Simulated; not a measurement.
The numbers below are computed, except where a source is named.
Li2+, 1 electrons, occupied as 1s1. Level of theory: non-relativistic Kohn-Sham, BLYP, spin-unpolarised, spherical densities, point nucleus; without spin polarisation the odd electron is poorly described (a radial shooting solver on a logarithmic mesh with Libxc functionals).

Normalised radial functions P(r) = r R(r), r in bohr:

```
   r/bohr * 1s (the largest magnitude, 1.25, reaches the edge; | marks zero)
  0.02465 |         *
  0.02869 |           *
   0.0334 |             *
  0.03889 |               *
  0.04527 |                 *
   0.0527 |                   *
  0.06135 |                      *
  0.07142 |                         *
  0.08315 |                            *
   0.0968 |                                *
   0.1127 |                                   *
   0.1312 |                                       *
   0.1527 |                                          *
   0.1778 |                                              *
    0.207 |                                                 *
    0.241 |                                                   *
   0.2805 |                                                     *
   0.3266 |                                                      *
   0.3802 |                                                      *
   0.4461 |                                                    *
   0.5194 |                                                *
   0.6046 |                                            *
   0.7039 |                                      *
   0.8195 |                                *
    0.954 |                         *
    1.111 |                  *
    1.293 |            *
    1.505 |        *
    1.752 |    *
     2.04 |  *
```

1s: eigenvalue -99.281 eV, 0 radial nodes, <r> = 0.515 bohr, 90 % of the charge inside 0.921 bohr.

Timing: the calculation behind this needed 0.02 s of wall time on one thread (processor not recorded).
